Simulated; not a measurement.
Neutral copper, configuration [Ar] 3d10 4s1 (the NIST ground configuration).

Method: scalar-relativistic Kohn-Sham, PBE, spin-unpolarised, spherical densities, point nucleus; computed with a radial shooting solver on a logarithmic mesh with Libxc functionals.

Energy parts (hartree):
total: -1654.84918
kinetic: 1679.46710
electron-nucleus: -3984.65808
Hartree: 717.87542
exchange-correlation: -67.53362

Orbitals (lengths in bohr, moments of r in powers of bohr):
orbital  occ.  eigenvalue (hartree)     <r^2>
1s          2             -325.2745  0.003656
2s          2             -39.04523   0.06526
2p          6             -33.69829   0.05227
3s          2              -4.21530    0.5863
3p          6              -2.65125    0.6650
3d         10              -0.18517     1.576
4s          1              -0.16942     10.21

The highest occupied level is 4s at -4.610 eV. The density falls to 0.001 e/bohr^3 at r = 4.10 bohr.

Run time: the calculation behind this took 0.11 s of wall time on one thread (processor not recorded).
